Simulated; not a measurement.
All-electron atom: Ho III in [Xe] 4f11. Method: Dirac Kohn-Sham, BP86, spin-unpolarised, spherical densities, finite nucleus; open shells fill j = l - 1/2 first; Fermi nuclear charge, rms radius 5.2022 fm; computed with a radial shooting solver on a logarithmic mesh with Libxc functionals.

Normalised radial functions P(r) = r R(r) (large component), r in bohr:

r,4d3/2,4d5/2,5p1/2
0.001606,0.0001,0.0000,0.0061
0.002176,0.0002,0.0001,0.0089
0.00295,0.0003,0.0002,0.0130
0.003998,0.0007,0.0004,0.0194
0.005418,0.0014,0.0009,0.0291
0.007342,0.0031,0.0022,0.0438
0.009872,0.0066,0.0050,0.0647
0.01338,0.0142,0.0114,0.0949
0.01813,0.0302,0.0254,0.1343
0.02457,0.0623,0.0545,0.1791
0.0333,0.1237,0.1113,0.2169
0.04514,0.2317,0.2136,0.2226
0.06117,0.3998,0.3762,0.1618
0.0829,0.6143,0.5891,0.0122
0.1124,0.7983,0.7805,-0.1916
0.1523,0.7918,0.7941,-0.3226
0.2064,0.4180,0.4486,-0.2159
0.2797,-0.3252,-0.2744,0.1420
0.3791,-1.1080,-1.0628,0.4620
0.5137,-1.4475,-1.4327,0.3566
0.6962,-1.1882,-1.2038,-0.1947
0.9436,-0.6557,-0.6806,-0.7680
1.269,-0.2477,-0.2644,-0.9597
1.719,-0.0568,-0.0629,-0.7495
2.33,-0.0071,-0.0083,-0.3895
3.158,-0.0004,-0.0005,-0.1287
4.28,0.0000,0.0000,-0.0243
5.8,0.0000,0.0000,-0.0022
7.861,0.0000,0.0000,-0.0001
10.65,0.0000,0.0000,0.0000

4d3/2: eigenvalue -177.25 eV, 1 radial node at r = 0.248 bohr, <r> = 0.590 bohr, 90 % of the charge inside 0.888 bohr. 4d5/2: eigenvalue -169.98 eV, 1 radial node at r = 0.252 bohr, <r> = 0.601 bohr, 90 % of the charge inside 0.905 bohr. 5p1/2: eigenvalue -43.735 eV, 3 radial nodes at r = 0.0845, 0.251, 0.635 bohr, <r> = 1.44 bohr, 90 % of the charge inside 2.12 bohr.

Time and hardware: the run behind this needed 0.17 s of wall time on one thread (processor not recorded).
